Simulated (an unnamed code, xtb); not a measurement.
C4H8BF2N: 5 structures ranked

5 gas-phase structures of C4H8BF2N, from a drawn sample of its isomers (lower ones may exist). Each was relaxed with GFN2-xTB; where two conformers were screened, the lower at r2SCAN-D4/def2-SVP is listed:

A. `C/N=C\CCB(F)F`, a singlet
B. `[H]/N=C(\CC)CB(F)F`, a singlet
C. `[H]/N=C\CCCB(F)F`, a singlet
D. `[H]/N=C\[C@@H](CC)B(F)F`, a singlet
E. `[H]/N=C/CCCB(F)F`, a singlet

Question: Make a reasoned guess at their ranking by r2SCAN-D4/def2-SVP single-point energy.

Answer: Calculated order at r2SCAN-D4/def2-SVP: B (0.0), E (4.6), C (6.9), D (7.3), A (12.2) kcal/mol. Less than 1 kcal/mol parts C and D, so the order within that pair means little.

Energies above the lowest of each column, in kcal/mol; the last columns are at PBE-D3(BJ)/def2-SVP geometries and were run for some of them only (a dash: not run or not comparable):

```
structure  GFN2-xTB  HF/STO-3G  r2SCAN-D4/def2-SVP  PBE-D3(BJ)/def2-SVP  CCSD(T)/def2-SVP + ΔMP2/def2-TZVPP
        B       0.0        0.0                 0.0                  0.0                                 0.0
        E       7.3        5.0                 4.6                  4.6                                 4.0
        C       6.8        3.7                 6.9                    –                                   –
        D       6.2        4.5                 7.3                  7.1                                 6.2
        A       2.9        4.6                12.2                 12.1                                   –
```

Every level run on B puts it lowest or level with the lowest. Flexible structures stand in one conformer each, not always the lowest. Frequencies (GFN2-xTB) were run for B, D, E alone. ΔMP2 is the change of the MP2 energy from the smaller to the larger basis.

Over these structures GFN2-xTB departs from r2SCAN-D4/def2-SVP by 3.1 kcal/mol on average once a common shift is removed. The r2SCAN-D4/def2-SVP energy: about 1.7 s on a shared host (unnamed code).

Hardware used for the timed runs behind this: 4 threads of Arm Neoverse V2. The machines were shared, and the unnamed code was a development build.
